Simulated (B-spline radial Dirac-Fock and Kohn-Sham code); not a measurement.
**Md¹⁰⁺: L3-M23M23 lines in intermediate coupling**

System: Md¹⁰⁺, [Rn] 5f5.

The run's input, task.json:

```json
{"items": [{
  "Z": 101,
  "q": 10,
  "cfg": [[1, 0, 2], [2, 0, 2], [2, 1, 6], [3, 0, 2], [3, 1, 6], [3, 2, 10], [4, 0, 2], [4, 1, 6], [4, 2, 10], [4, 3, 14], [5, 0, 2], [5, 1, 6], [5, 2, 10], [5, 3, 5], [6, 0, 2], [6, 1, 6]],
  "A": 258,
  "rrms": 5.8921,
  "do": ["binding", "quiet", "double"]
}]}
```

Run with: `python xray_run.py task.json out`

These are calculated numbers from a radial atomic solver; the model is relaxed Dirac-Fock hole states (ΔSCF) with Breit and QED corrections and a finite nucleus. The two-hole levels come from diagonalising the Coulomb interaction among the jj configurations; intensities are independent-particle Coulomb rates. Kinetic energies are from the vacuum level. Correlation energy is missing from these numbers. Open outer shells are spectators and are not coupled to the holes.

```tsv
kinetic energy (eV)	J	leading jj holes (weight)	leading LS term (weight)	intensity (%)
6991.0	0	M2M2 (1.00)	³P0 (0.66)	0.0
8455.2	2	M2M3 (1.00)	¹D2 (0.67)	34.1
8468.7	1	M2M3 (1.00)	³P1 (1.00)	14.9
9889.4	0	M3M3 (1.00)	¹S0 (0.66)	12.1
9917.0	2	M3M3 (1.00)	³P2 (0.67)	38.9
```

The strongest line, by its leading LS label ³P2, lies at 9917.0 eV. The mean weight of the leading component is 1.00 in jj and 0.73 in LS coupling, so jj labels describe these levels better.
